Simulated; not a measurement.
Tl+, configuration [Hg] (the NIST ground configuration).

Calculated with a radial shooting solver on a logarithmic mesh with Libxc functionals: scalar-relativistic Kohn-Sham, PBE, spin-polarised, spherical densities, finite nucleus; Fermi nuclear charge, rms radius 5.4759 fm.

Energy parts (Ry):
total: -40481.0064
kinetic: 45565.5332
electron-nucleus: -100888.0534
Hartree: 15597.6647
exchange-correlation: -756.1510

Orbitals (lengths in bohr, moments of r in powers of bohr; r(max) is where P^2 peaks):
\begin{tabular}{lrrrrr}
orbital & occ. & eigenvalue (Ry) & r(max) & <1/r> & <r> \\ \hline
1s & 2 & -6290.602 & 0.01003 & 99.38 & 0.01632 \\
2s & 2 & -1120.567 & 0.05815 & 23.33 & 0.06876 \\
2p & 6 & -964.2346 & 0.04833 & 20.59 & 0.06235 \\
3s & 2 & -267.8845 & 0.1639 & 8.650 & 0.1776 \\
3p & 6 & -222.8626 & 0.1638 & 7.850 & 0.1793 \\
3d & 10 & -176.1177 & 0.1334 & 7.374 & 0.1624 \\
4s & 2 & -60.20203 & 0.3689 & 3.719 & 0.3917 \\
4p & 6 & -45.43710 & 0.3890 & 3.349 & 0.4176 \\
4d & 10 & -28.10028 & 0.3954 & 3.008 & 0.4398 \\
4f & 14 & -8.91681 & 0.3580 & 2.605 & 0.4676 \\
5s & 2 & -10.15603 & 0.8080 & 1.550 & 0.8774 \\
5p & 6 & -6.12968 & 0.9046 & 1.321 & 1.008 \\
5d & 10 & -1.67293 & 1.115 & 0.9516 & 1.383 \\
6s & 2 & -1.19802 & 2.047 & 0.5325 & 2.389 \\
6p & 0 & -0.60212 & 2.704 & 0.3830 & 3.265 \\
\end{tabular}

The highest occupied level is 6s at -16.300 eV. The density falls to 0.001 e/bohr^3 at r = 3.95 bohr. For comparison, the ionisation energy in NIST's Atomic Spectra Database is 20.428 eV (measured). In exact Kohn-Sham theory the highest level is minus the ionisation energy, but local and semilocal functionals leave it too shallow, through self-interaction and a potential that decays too fast; potentials with the right tail come closer. The electron density at the nucleus is 2.72e+06 e/bohr^3 (large components only).

Beside tabulated values, note that scalar-relativistic runs lack spin-orbit coupling.

Cost: the run behind this took 0.34 s of wall time on one thread (processor not recorded).
